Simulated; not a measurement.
Harmonic frequencies (cm⁻¹) at PBE0-D4/def2-TZVP from the program: 136, 195, 228, 272, 303, 692, 705, 723, 742, 766, 916, 938, 2241, 3886, 3890.

Each molecule was computed in one conformer, which needn't be the lowest.

Q: Which molecule is it?
A. `[OH][GeH]([OH])[F]`
B. `C#[C][GeH3]`
C. `[OH][Ge]([OH])([Cl])[Cl]`
D. `[CH3][GeH2][Cl]`

A: A.

Wall-clock times of runs on species here: PBE0-D4/def2-TZVP vibrational analysis (4 runs), 76 s to 2.3 min each. They ran on 2 to 4 threads of Arm Neoverse V1 (where recorded). Some shared hosts; development build.
